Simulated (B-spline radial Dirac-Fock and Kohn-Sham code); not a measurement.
## Lr: non-radiative channels of the K vacancy

System: the Lr atom in the configuration [Rn] 5f14 7s2 7p1.

Method: a relativistic independent-particle model: LDA orbitals of the hole state, radiative multipoles to third order, Auger rates from the Coulomb interaction with a continuum orbital, Dirac-Fock energies. Computed with a radial B-spline solver. Kinetic energies are configuration averages from the vacuum level; the two-hole energies are estimated from single-hole states. The rates lack the Breit term, which in heavy atoms raises K-L1L1 and K-L1L2.

```
transition  kinetic energy (eV)  width (meV)  share (%)
    K-L1L1              92382.0          301       11.6
    K-L1L2              93370.0          528       20.3
    K-L2L2              94230.0         24.0        0.9
    K-L1L3             100180.4          192        7.4
    K-L2L3             101092.5          398       15.3
    K-L3L3             107887.4          105        4.0
    K-L1M1             114780.5          126        4.8
    K-L1M2             115208.7          126        4.9
    K-L2M1             115752.9         88.3        3.4
    K-L1M3             116850.2         50.1        1.9
    K-L2M3             117829.8         88.2        3.4
    K-L1N1             120611.9         34.7        1.3
    K-L1N2             120819.2         35.0        1.3
    K-L1N3             121276.8         14.1        0.5
    K-L2N1             121597.2         23.0        0.9
    K-L2N3             122263.7         23.8        0.9
    K-L3M1             122508.7         30.3        1.2
    K-L3M2             122944.6         71.3        2.7
    K-L3M3             124589.1         46.4        1.8
    K-L3N2             128553.8         18.6        0.7
    K-L3N3             129012.1         12.6        0.5
    K-M1M1             136968.9         12.8        0.5
    K-M1M2             137437.7         21.4        0.8
    K-M2M3             139497.9         16.2        0.6
```

The listed channels hold 92 % of the non-radiative rate. Summed by principal shells, of 2.60 eV in all: KLL 59.6 %, KLM 26.0 %, KLN 7.1 %, KMM 2.7 %, KLO 1.9 %, KMN 1.5 %.
